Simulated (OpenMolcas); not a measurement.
Pa4+ with 6 ligands (chloride) in trigonal prismatic coordination (D3h) at 2.66 Å, a polar angle of 55.0° against the regular 49.1°. A charge of +0.333 e stands 3.2 Å behind each ligand. Ligand basis ANO-RCC-VDZP.

| Item | Value |
| --- | --- |
| Program | OpenMolcas |
| Method | SS-CASPT2, IPEA 0.25 Eh, imaginary shift 0.1 Eh (closed shells correlated: 6s 6p and the ligand valence shells) |
| Basis | ANO-RCC-VDZP [8s7p5d3f1g] |
| Scalar Hamiltonian | DKH2, point nucleus |
| Active space | 1 electron in 7 orbitals (5f) |
| State averaging | 2S+1 = 2 odd, 7 roots |
| Spin-orbit coupling | RASSI with atomic mean-field integrals over the reference wave functions |

**Question.** What is the spin-free ground state (labels of D3, the rotations of D3h)?

**Answer.** 2A1, 1-fold in its orbital part, 100 % from free-ion F terms; it has the highest spin that f1 allows.

**Question.** Where is the first state of the same spin?

**Answer.** 2A2 at 904 cm-1 above the ground state.

**Question.** What are the lowest two levels with spin-orbit coupling?

**Answer.** A 2-fold level E1/2 with g = 0.18, 0.18, 3.91, then a 2-fold level E1/2 950 cm-1 above it. Their leading multiplicities are 2 (100 %) and 2 (100 %).

**Question.** What is χT at 300 K, and how does it compare with the textbook value?

**Answer.** Hund's rules give f1 the level 2F5/2 with g = 0.857, so an isolated free-ion multiplet has χT = g² J(J+1) / 8 = 0.804 cm3 K/mol. The computed 0.557 at 300 K differs by -31 %, through the field's splitting, the mixing of terms and any other multiplet in reach.

Over all roots computed the reference weight is 0.66; a low but even weight reflects the number of correlated electrons. Splittings of an f shell from a small cluster at a set distance can be off by tens of per cent, mostly too small. No measured value stands beside these numbers; the geometry was imposed, not optimised, and the real ion may take another.

Timing: the OpenMolcas run behind this (7 atoms in its input) took 3.2 min on one thread of Arm Neoverse V1. Command: `OMP_NUM_THREADS=1 MOLCAS_MEM=2457 MOLCAS_PROJECT=a pymolcas a.inp > a.log`. The host was shared with other jobs, which can slow a run.
